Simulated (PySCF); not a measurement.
Compound: C₅H₉BF₃P.
Numbering: `[CH:1]#[C:2][P@H+:3]([CH2:4][CH2:5][CH3:6])[B-:7]([F:8])([F:9])[F:10]` (hydrogens: H11 on C1; H12 on P3; H13, H14 on C4; H15, H16 on C5; H17, H18, H19 on C6)

Theory: PySCF 2.14.0, PBE0-D3(BJ)/def2-SVP geometry optimisation, gas phase.

Task: Give the optimised bond lengths and angles.

Result: 
```json
{"bond": "C1≡C2", "length (Å)": "1.214"}
{"bond": "C2–P3", "length (Å)": "1.754"}
{"bond": "P3–C4", "length (Å)": "1.826"}
{"bond": "C4–C5", "length (Å)": "1.521"}
{"bond": "C5–C6", "length (Å)": "1.521"}
{"bond": "P3–B7", "length (Å)": "2.163"}
{"bond": "B7–F8, B7–F10", "length (Å)": "1.361"}
{"bond": "B7–F9", "length (Å)": "1.349"}
{"bond": "C1–H11", "length (Å)": "1.076"}
{"bond": "P3–H12", "length (Å)": "1.418"}
{"bond": "C4–H13", "length (Å)": "1.104"}
{"bond": "C4–H14", "length (Å)": "1.103"}
{"bond": "C5–H15", "length (Å)": "1.103"}
{"bond": "C5–H16", "length (Å)": "1.103"}
{"bond": "C6–H17, C6–H18, C6–H19", "length (Å)": "1.101"}
```

Bonds in one row agree within 0.01 Å and their mean is given. A selection of angles:
```json
{"angle": "C2–C1–H11", "degrees": "179.7"}
{"angle": "C1–C2–P3", "degrees": "175.5"}
{"angle": "C2–P3–C4", "degrees": "106.1"}
{"angle": "C2–P3–B7", "degrees": "119.2"}
{"angle": "C2–P3–H12", "degrees": "101.8"}
{"angle": "C4–P3–B7", "degrees": "108.5"}
{"angle": "C4–P3–H12", "degrees": "104.0"}
{"angle": "B7–P3–H12", "degrees": "115.9"}
{"angle": "P3–C4–C5", "degrees": "116.6"}
{"angle": "P3–C4–H13", "degrees": "104.3"}
{"angle": "P3–C4–H14", "degrees": "105.0"}
{"angle": "C5–C4–H13", "degrees": "112.2"}
{"angle": "C5–C4–H14", "degrees": "112.0"}
{"angle": "H13–C4–H14", "degrees": "106.0"}
{"angle": "C4–C5–C6", "degrees": "112.3"}
{"angle": "C4–C5–H15", "degrees": "109.1"}
{"angle": "C4–C5–H16", "degrees": "109.3"}
{"angle": "C6–C5–H15", "degrees": "110.0"}
{"angle": "C6–C5–H16", "degrees": "109.9"}
{"angle": "H15–C5–H16", "degrees": "106.1"}
{"angle": "C5–C6–H17", "degrees": "111.4"}
{"angle": "H17–C6–H18", "degrees": "107.5"}
{"angle": "P3–B7–F8", "degrees": "98.9"}
{"angle": "P3–B7–F9", "degrees": "106.7"}
{"angle": "P3–B7–F10", "degrees": "101.3"}
{"angle": "F8–B7–F9", "degrees": "115.7"}
```

Dihedral angles: C2–P3–C4–C5 54° (synclinal); P3–C4–C5–C6 -179° (antiperiplanar); C2–P3–B7–F8 -179° (antiperiplanar).

The 2 C–P bonds span 1.754 Å (C2–P3, drawn single) to 1.826 Å (P3–C4, drawn single), a spread of 0.072 Å. P3 (phosphorus bonded to B, 2 C and H) is distorted tetrahedral (angles from 101.8° to 119.2°). B7 (four-coordinate boron) is distorted tetrahedral (angles from 98.9° to 116.1°). Of the pairs four or more bonds apart, C2···H15 is among the closest relative to their van der Waals radii: 2.86 Å, 99 % of the sum of Bondi's values. The 3 C–C bonds span 1.214 Å (C1≡C2, drawn triple) to 1.521 Å (C4–C5, drawn single), a spread of 0.307 Å.

Point group: C1 (no symmetry element, even within 0.4 Å). No frequency check. One conformer, not necessarily the lowest.

The run took 4.3 min wall on one thread, Arm Neoverse V2 (aarch64) (shared host), and the process peaked at 0.86 GiB of memory. That covers the optimisation of the geometry.
